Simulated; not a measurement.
Basis-set extrapolation for `CN[SiH2]F` (PBE0-D4/def2-TZVP geometry, frozen core). Multiplicity 1, RHF reference.

```tsv
	def2-TZVPP	def2-QZVPP
HF	-484.370448	-484.389790
MP2 correlation	-0.763686	-0.824329
CCSD(T) correlation	-0.824608	-0.881042
```

Energies in hartree. Use E(X) = E(∞) + A·exp(−7.88·√X) for Hartree–Fock and E(X) = E(∞) + B·X^(−2.97) for correlation, with X = 3 and 4.

Q: What is the CCSD(T) energy at the basis-set limit?

A: HF limit: -484.389790 + (-0.019342) × 0.13774 = -484.39245. Correlation limit: -0.881042 + (-0.056434) × 0.74074 = -0.92284. Total: -485.31529 hartree, 315.7 kJ/mol below CCSD(T)/def2-TZVPP.

Wall times of runs on this molecule (10 atoms): PBE0-D4/def2-TZVPP single point, 2.4 s; PBE0-D4/def2-TZVP relaxation, 40 s. They ran on 2 threads of AMD EPYC 7R13. The hosts were shared with other jobs. The program was a development build.
